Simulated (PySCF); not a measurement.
PySCF input for Ga(Cp) (C5H5Ga), SMILES [Ga+].c1cc[cH-]c1 (of its parts, which are bonded in the computed structure), neutral, multiplicity 1, PBE/def2-TZVP. Coordinates come from a TPSSh-D3(BJ)/def2-SVP optimisation. The isomer is the one that the SMILES or the coordinates give; other isomers of the formula were not compared.

```python
import numpy as np
from pyscf import gto, scf, dft, lo
from pyscf.data import radii
from pyscf.prop.polarizability import rks as pol

mol = gto.M(
    atom='''
    Ga   -0.00000000   -0.00000000   -1.12225682
    C    -0.71132819    0.97905926    0.99312177
    C     0.71132819    0.97905927    0.99312177
    C     1.15095319   -0.37396736    0.99312177
    C     0.00000001   -1.21018380    0.99312178
    C    -1.15095319   -0.37396736    0.99312178
    H    -1.35163676    1.86036840    0.99926164
    H     1.35163675    1.86036840    0.99926164
    H     2.18699422   -0.71059748    0.99926165
    H     0.00000001   -2.29954179    0.99926167
    H    -2.18699421   -0.71059750    0.99926166
    ''',
    basis='def2-TZVP',
    charge=0,
    spin=0,
    symmetry=True,
    max_memory=1600,
    verbose=4,
)
mf = dft.RKS(mol, xc='pbe').density_fit(auxbasis='def2-universal-jkfit')
mf.grids.level = 3
mf.conv_tol = 1e-10
mf.max_cycle = 100
mf.kernel()
mf.analyze()

# [left out here: the lines that compute and print the populations, bond orders and multipoles]
```

It prints:

```
[...]
MO #204 (A" #87), energy= 3.92933443520274 occ= 0
MO #205 (A' #118), energy= 3.92933687644437 occ= 0
MO #206 (A' #119), energy= 4.05111899197406 occ= 0
MO #207 (A" #88), energy= 4.05112210682853 occ= 0
MO #208 (A" #89), energy= 4.05734144973031 occ= 0
MO #209 (A' #120), energy= 4.05734230150707 occ= 0
MO #210 (A" #90), energy= 4.06465345258527 occ= 0
MO #211 (A' #121), energy= 4.06466463809546 occ= 0
MO #212 (A' #122), energy= 4.13633581475581 occ= 0
MO #213 (A" #91), energy= 4.13634000561699 occ= 0
MO #214 (A' #123), energy= 4.19221733569439 occ= 0
MO #215 (A" #92), energy= 4.20403083867577 occ= 0
MO #216 (A' #124), energy= 4.20403596527307 occ= 0
MO #217 (A" #93), energy= 4.4030814807818 occ= 0
MO #218 (A" #94), energy= 4.63346391785722 occ= 0
MO #219 (A' #125), energy= 4.63346709227079 occ= 0
MO #220 (A" #95), energy= 4.66875272700184 occ= 0
MO #221 (A' #126), energy= 4.66876687566498 occ= 0
MO #222 (A' #127), energy= 4.77144146292127 occ= 0
MO #223 (A' #128), energy= 4.8029456777988 occ= 0
MO #224 (A" #96), energy= 4.80294896984434 occ= 0
MO #225 (A" #97), energy= 5.10335910665329 occ= 0
MO #226 (A" #98), energy= 5.13917557080119 occ= 0
MO #227 (A' #129), energy= 5.13917722810186 occ= 0
MO #228 (A" #99), energy= 5.18330308537686 occ= 0
MO #229 (A' #130), energy= 21.8303143503504 occ= 0
MO #230 (A" #100), energy= 22.2464535245252 occ= 0
MO #231 (A' #131), energy= 22.2464544213927 occ= 0
MO #232 (A" #101), energy= 22.4287835684724 occ= 0
MO #233 (A' #132), energy= 22.4287867657456 occ= 0
 ** Mulliken pop on meta-lowdin orthogonal AOs  **
 ** Mulliken pop  **
pop of  0 Ga 1s           1.99998
pop of  0 Ga 2s           1.99962
pop of  0 Ga 3s           1.99890
pop of  0 Ga 4s           1.89031
pop of  0 Ga 5s           0.00336
pop of  0 Ga 6s           0.00082
pop of  0 Ga 2px          1.99995
pop of  0 Ga 2py          1.99995
pop of  0 Ga 2pz          1.99995
pop of  0 Ga 3px          1.99984
pop of  0 Ga 3py          1.99984
pop of  0 Ga 3pz          1.99981
pop of  0 Ga 4px          0.30350
pop of  0 Ga 4py          0.30350
pop of  0 Ga 4pz          0.36376
pop of  0 Ga 5px          0.00165
pop of  0 Ga 5py          0.00165
pop of  0 Ga 5pz          0.00155
pop of  0 Ga 6px          0.00008
pop of  0 Ga 6py          0.00008
pop of  0 Ga 6pz          0.00015
pop of  0 Ga 3dxy         1.99846
pop of  0 Ga 3dyz         1.99859
pop of  0 Ga 3dz^2        1.99837
pop of  0 Ga 3dxz         1.99859
pop of  0 Ga 3dx2-y2      1.99846
pop of  0 Ga 4dxy         0.00060
pop of  0 Ga 4dyz         0.00303
pop of  0 Ga 4dz^2        0.00183
pop of  0 Ga 4dxz         0.00303
pop of  0 Ga 4dx2-y2      0.00060
pop of  0 Ga 5dxy         0.00058
pop of  0 Ga 5dyz         0.00240
pop of  0 Ga 5dz^2        0.00208
pop of  0 Ga 5dxz         0.00240
pop of  0 Ga 5dx2-y2      0.00058
pop of  0 Ga 6dxy         0.00027
pop of  0 Ga 6dyz         0.00025
pop of  0 Ga 6dz^2        0.00024
pop of  0 Ga 6dxz         0.00025
pop of  0 Ga 6dx2-y2      0.00027
pop of  0 Ga 4f-3         0.00000
pop of  0 Ga 4f-2         0.00000
pop of  0 Ga 4f-1         0.00009
pop of  0 Ga 4f+0         0.00018
pop of  0 Ga 4f+1         0.00009
pop of  0 Ga 4f+2         0.00000
pop of  0 Ga 4f+3         0.00000
pop of  1 C 1s            1.99985
pop of  1 C 2s            0.99720
pop of  1 C 3s            0.00228
pop of  1 C 4s            0.00046
pop of  1 C 5s            0.00007
pop of  1 C 2px           1.03644
pop of  1 C 2py           1.06133
pop of  1 C 2pz           1.03838
pop of  1 C 3px           0.00358
pop of  1 C 3py           0.00314
pop of  1 C 3pz           0.00323
pop of  1 C 4px           0.00059
pop of  1 C 4py           0.00051
pop of  1 C 4pz           0.00015
pop of  1 C 3dxy          0.00057
pop of  1 C 3dyz          0.00135
pop of  1 C 3dz^2         0.00170
pop of  1 C 3dxz          0.00126
pop of  1 C 3dx2-y2       0.00151
pop of  1 C 4dxy          0.00061
pop of  1 C 4dyz          0.00016
pop of  1 C 4dz^2         0.00011
pop of  1 C 4dxz          0.00010
pop of  1 C 4dx2-y2       0.00018
pop of  1 C 4f-3          0.00011
pop of  1 C 4f-2          0.00007
pop of  1 C 4f-1          0.00043
pop of  1 C 4f+0          0.00027
pop of  1 C 4f+1          0.00034
pop of  1 C 4f+2          0.00002
pop of  1 C 4f+3          0.00072
pop of  2 C 1s            1.99985
pop of  2 C 2s            0.99720
pop of  2 C 3s            0.00228
pop of  2 C 4s            0.00046
pop of  2 C 5s            0.00007
pop of  2 C 2px           1.03644
pop of  2 C 2py           1.06133
pop of  2 C 2pz           1.03837
pop of  2 C 3px           0.00358
pop of  2 C 3py           0.00314
pop of  2 C 3pz           0.00323
pop of  2 C 4px           0.00059
pop of  2 C 4py           0.00051
pop of  2 C 4pz           0.00015
pop of  2 C 3dxy          0.00057
pop of  2 C 3dyz          0.00135
pop of  2 C 3dz^2         0.00170
pop of  2 C 3dxz          0.00126
pop of  2 C 3dx2-y2       0.00151
pop of  2 C 4dxy          0.00061
pop of  2 C 4dyz          0.00016
pop of  2 C 4dz^2         0.00011
pop of  2 C 4dxz          0.00010
pop of  2 C 4dx2-y2       0.00018
pop of  2 C 4f-3          0.00011
pop of  2 C 4f-2          0.00007
pop of  2 C 4f-1          0.00043
pop of  2 C 4f+0          0.00027
pop of  2 C 4f+1          0.00034
pop of  2 C 4f+2          0.00002
pop of  2 C 4f+3          0.00072
pop of  3 C 1s            1.99985
pop of  3 C 2s            0.99720
pop of  3 C 3s            0.00228
pop of  3 C 4s            0.00046
pop of  3 C 5s            0.00007
pop of  3 C 2px           1.08146
pop of  3 C 2py           1.01630
pop of  3 C 2pz           1.03837
pop of  3 C 3px           0.00279
pop of  3 C 3py           0.00393
pop of  3 C 3pz           0.00323
pop of  3 C 4px           0.00045
pop of  3 C 4py           0.00065
pop of  3 C 4pz           0.00015
pop of  3 C 3dxy          0.00122
pop of  3 C 3dyz          0.00118
pop of  3 C 3dz^2         0.00170
pop of  3 C 3dxz          0.00142
pop of  3 C 3dx2-y2       0.00086
pop of  3 C 4dxy          0.00031
pop of  3 C 4dyz          0.00004
pop of  3 C 4dz^2         0.00011
pop of  3 C 4dxz          0.00022
pop of  3 C 4dx2-y2       0.00048
pop of  3 C 4f-3          0.00053
pop of  3 C 4f-2          0.00004
pop of  3 C 4f-1          0.00026
pop of  3 C 4f+0          0.00027
pop of  3 C 4f+1          0.00051
pop of  3 C 4f+2          0.00006
pop of  3 C 4f+3          0.00030
pop of  4 C 1s            1.99985
pop of  4 C 2s            0.99720
pop of  4 C 3s            0.00228
pop of  4 C 4s            0.00046
pop of  4 C 5s            0.00007
pop of  4 C 2px           1.00862
pop of  4 C 2py           1.08916
pop of  4 C 2pz           1.03837
pop of  4 C 3px           0.00406
pop of  4 C 3py           0.00266
pop of  4 C 3pz           0.00323
pop of  4 C 4px           0.00068
pop of  4 C 4py           0.00043
pop of  4 C 4pz           0.00015
pop of  4 C 3dxy          0.00162
pop of  4 C 3dyz          0.00145
pop of  4 C 3dz^2         0.00170
pop of  4 C 3dxz          0.00115
pop of  4 C 3dx2-y2       0.00046
pop of  4 C 4dxy          0.00013
pop of  4 C 4dyz          0.00024
pop of  4 C 4dz^2         0.00011
pop of  4 C 4dxz          0.00002
pop of  4 C 4dx2-y2       0.00066
pop of  4 C 4f-3          0.00079
pop of  4 C 4f-2          0.00002
pop of  4 C 4f-1          0.00054
pop of  4 C 4f+0          0.00027
pop of  4 C 4f+1          0.00023
pop of  4 C 4f+2          0.00008
pop of  4 C 4f+3          0.00004
pop of  5 C 1s            1.99985
pop of  5 C 2s            0.99720
pop of  5 C 3s            0.00228
pop of  5 C 4s            0.00046
pop of  5 C 5s            0.00007
pop of  5 C 2px           1.08147
pop of  5 C 2py           1.01631
pop of  5 C 2pz           1.03838
pop of  5 C 3px           0.00279
pop of  5 C 3py           0.00393
pop of  5 C 3pz           0.00323
pop of  5 C 4px           0.00045
pop of  5 C 4py           0.00065
pop of  5 C 4pz           0.00015
pop of  5 C 3dxy          0.00122
pop of  5 C 3dyz          0.00118
pop of  5 C 3dz^2         0.00170
pop of  5 C 3dxz          0.00142
pop of  5 C 3dx2-y2       0.00086
pop of  5 C 4dxy          0.00031
pop of  5 C 4dyz          0.00004
pop of  5 C 4dz^2         0.00011
pop of  5 C 4dxz          0.00022
pop of  5 C 4dx2-y2       0.00048
pop of  5 C 4f-3          0.00053
pop of  5 C 4f-2          0.00004
pop of  5 C 4f-1          0.00026
pop of  5 C 4f+0          0.00027
pop of  5 C 4f+1          0.00051
pop of  5 C 4f+2          0.00006
pop of  5 C 4f+3          0.00030
pop of  6 H 1s            0.85906
pop of  6 H 2s            0.00447
pop of  6 H 3s            0.00284
pop of  6 H 2px           0.00028
pop of  6 H 2py           0.00046
pop of  6 H 2pz           0.00026
pop of  7 H 1s            0.85906
pop of  7 H 2s            0.00447
pop of  7 H 3s            0.00284
pop of  7 H 2px           0.00028
pop of  7 H 2py           0.00046
pop of  7 H 2pz           0.00026
pop of  8 H 1s            0.85906
pop of  8 H 2s            0.00447
pop of  8 H 3s            0.00284
pop of  8 H 2px           0.00061
pop of  8 H 2py           0.00012
pop of  8 H 2pz           0.00026
pop of  9 H 1s            0.85906
pop of  9 H 2s            0.00447
pop of  9 H 3s            0.00284
pop of  9 H 2px           0.00007
pop of  9 H 2py           0.00067
pop of  9 H 2pz           0.00026
pop of  10 H 1s           0.85906
pop of  10 H 2s           0.00447
pop of  10 H 3s           0.00284
pop of  10 H 2px          0.00061
pop of  10 H 2py          0.00012
pop of  10 H 2pz          0.00026
 [note: PySCF takes these on meta-Lowdin orbitals]
 ** Mulliken atomic charges  **
charge of    0Ga =      0.12052
charge of    1C =     -0.15674
charge of    2C =     -0.15673
charge of    3C =     -0.15672
charge of    4C =     -0.15673
charge of    5C =     -0.15674
charge of    6H =      0.13263
charge of    7H =      0.13263
charge of    8H =      0.13262
charge of    9H =      0.13263
charge of   10H =      0.13263
Dipole moment(X, Y, Z, Debye):  0.00015, -0.00005, -0.07882
Mulliken charges [ 0.188  -0.1502 -0.1502 -0.1501 -0.1502 -0.1502  0.1126  0.1126  0.1126
  0.1126  0.1126] spin [0. 0. 0. 0. 0. 0. 0. 0. 0. 0. 0.]
lowdin charges [ 0.2199 -0.1863 -0.1863 -0.1863 -0.1863 -0.1863  0.1424  0.1424  0.1424
  0.1424  0.1424] spin [0. 0. 0. 0. 0. 0. 0. 0. 0. 0. 0.]
meta_lowdin charges [ 0.1205 -0.1567 -0.1567 -0.1567 -0.1567 -0.1567  0.1326  0.1326  0.1326
  0.1326  0.1326] spin [0. 0. 0. 0. 0. 0. 0. 0. 0. 0. 0.]
IAO charges [ 0.195  -0.2019 -0.2019 -0.2019 -0.2019 -0.2019  0.1629  0.1629  0.1629
  0.1629  0.1629] spin [0. 0. 0. 0. 0. 0. 0. 0. 0. 0. 0.]
bond order Ga1-C2: Mayer 0.250, Wiberg (Lowdin) 0.451
bond order Ga1-C3: Mayer 0.250, Wiberg (Lowdin) 0.451
bond order C2-C3: Mayer 1.285, Wiberg (Lowdin) 1.454
bond order Ga1-C4: Mayer 0.250, Wiberg (Lowdin) 0.451
bond order C2-C4: Mayer 0.056, Wiberg (Lowdin) 0.266
bond order C3-C4: Mayer 1.285, Wiberg (Lowdin) 1.454
bond order Ga1-C5: Mayer 0.250, Wiberg (Lowdin) 0.451
bond order C2-C5: Mayer 0.056, Wiberg (Lowdin) 0.266
bond order C3-C5: Mayer 0.056, Wiberg (Lowdin) 0.266
bond order C4-C5: Mayer 1.285, Wiberg (Lowdin) 1.454
bond order Ga1-C6: Mayer 0.250, Wiberg (Lowdin) 0.451
bond order C2-C6: Mayer 1.285, Wiberg (Lowdin) 1.454
bond order C3-C6: Mayer 0.056, Wiberg (Lowdin) 0.266
bond order C4-C6: Mayer 0.056, Wiberg (Lowdin) 0.266
bond order C5-C6: Mayer 1.285, Wiberg (Lowdin) 1.454
bond order C2-H7: Mayer 0.965, Wiberg (Lowdin) 0.842
bond order C3-H8: Mayer 0.965, Wiberg (Lowdin) 0.842
bond order C4-H9: Mayer 0.965, Wiberg (Lowdin) 0.842
bond order C5-H10: Mayer 0.965, Wiberg (Lowdin) 0.842
bond order C6-H11: Mayer 0.965, Wiberg (Lowdin) 0.842
dipole / D [ 0.0001 -0.     -0.0788] traceless quadrupole (Buckingham) / D A [[ 3.9676 -0.      0.    ]
 [-0.      3.9674 -0.    ]
 [ 0.     -0.     -7.935 ]]
ESP charges [ 0.0167 -0.1625 -0.1626 -0.1556 -0.1688 -0.1556  0.1577  0.1577  0.1566
  0.1599  0.1566]
Isotropic polarizability 86.8757921905
Polarizability anisotropy 11.2212950156
```

Self-consistency was reached.

Cost: about 2.3 core-minutes (a rough figure).
